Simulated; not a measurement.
Species: Am V. Configuration: [Hg] 5f5 6p5 7p1 (not the ground configuration). Calculated with a radial shooting solver on a logarithmic mesh with Libxc functionals: scalar-relativistic Kohn-Sham, LDA (Slater exchange, Perdew-Wang correlation), spin-polarised, spherical densities, finite nucleus; open shells are filled with parallel spins first (spin-orbit coupling, left out, can overturn this in heavy ions); Fermi nuclear charge, rms radius 5.9048 fm.

X-ray form factor f0, the Fourier transform of the density (f0(0) = 91):

| sin(theta)/lambda (1/angstrom) | f0 (electrons) |
|---|---|
| 0.05 | 90.012 |
| 0.1 | 87.372 |
| 0.15 | 83.740 |
| 0.2 | 79.658 |
| 0.25 | 75.429 |
| 0.3 | 71.249 |
| 0.4 | 63.582 |
| 0.5 | 57.179 |
| 0.6 | 51.854 |
| 0.8 | 43.354 |
| 1 | 36.862 |
| 1.25 | 30.612 |
| 1.5 | 25.626 |
| 2 | 18.529 |

The run behind this took 0.45 s (wall time) on one thread (processor not recorded).
